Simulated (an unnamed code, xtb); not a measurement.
System: C₃H₂, net charge 0, singlet state. SMILES: [C]([CH2])[C]

Atoms: C1, C2, H3, H4, C5. Bonds: C1-C2, C1-H3, C1-H4, C2-C5.

Optimised bond lengths (Å) and angles (degrees) at several levels: GFN-FF with xtb; GFN2-xTB with xtb; HF/def2-TZVP with the unnamed code; r2SCAN/def2-TZVP with the unnamed code; MP2/def2-TZVP with the unnamed code. The GFN2-xTB optimisation, from an unsymmetrical start, ended with a slightly bent carbon chain and one small imaginary frequency (39i cm⁻¹); the other structures are C2v.

```tsv
coordinate	GFN-FF	GFN2-xTB	HF/def2-TZVP	r2SCAN/def2-TZVP	MP2/def2-TZVP
C1-C2	1.313	?	1.307	1.322	1.332
C1-H3	1.071	?	1.076	1.089	1.087
C2-C5	1.223	?	1.270	1.285	1.285
C2-C1-H3	121.2	121.6	121.3	121.6	121.4
H3-C1-H4	117.6	116.8	117.3	116.7	117.2
```

Problem. Fill in the missing entries.

Solution. 
- C1-C2, GFN2-xTB: 1.324
- C1-H3, GFN2-xTB: 1.082
- C2-C5, GFN2-xTB: 1.271
